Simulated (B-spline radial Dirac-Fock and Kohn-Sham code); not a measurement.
# Characteristic X-ray lines: No⁶⁵⁺

System: nobelium as No⁶⁵⁺, [Kr] 4d1.

Model: Dirac-Fock (average of configuration) total-energy differences with a finite nucleus, the Breit interaction including its frequency dependence, and self-energy and vacuum-polarisation corrections. Program: an atomic code on a B-spline grid. A line energy is the difference of two single-hole energies; the list is a selection of electric-dipole transitions between resolved j subshells. Electron correlation is not included.

| line | energy (keV) | wavelength (Å) |
| --- | --- | --- |
| Kβ2' (K-N3) | 148.525 | 0.083477 |
| Kβ2'' (K-N2) | 147.988 | 0.083780 |
| Kβ1 (K-M3) | 143.720 | 0.086268 |
| Kβ3 (K-M2) | 142.135 | 0.087230 |
| Kα1 (K-L3) | 127.376 | 0.097337 |
| Kα2 (K-L2) | 120.957 | 0.10250 |
| Lγ3 (L1-N3) | 28.533 | 0.43453 |
| Lγ2 (L1-N2) | 27.996 | 0.44287 |
| Lγ5 (L2-N1) | 26.825 | 0.46220 |
| Lβ3 (L1-M3) | 23.728 | 0.52253 |
| Lβ1 (L2-M4) | 23.397 | 0.52992 |
| Lβ4 (L1-M2) | 22.143 | 0.55992 |
| Lη (L2-M1) | 20.750 | 0.59750 |
| Lβ6 (L3-N1) | 20.406 | 0.60758 |
| Lα1 (L3-M5) | 17.278 | 0.71758 |
| Lα2 (L3-M4) | 16.978 | 0.73024 |
| Lℓ (L3-M1) | 14.332 | 0.86509 |
| M1-N3 | 6.8172 | 1.8187 |
| M1-N2 | 6.2800 | 1.9743 |
| M2-N1 | 5.6467 | 2.1957 |

Values without a named source are computed, but for edge energies of neutral atoms, which are taken from tables.
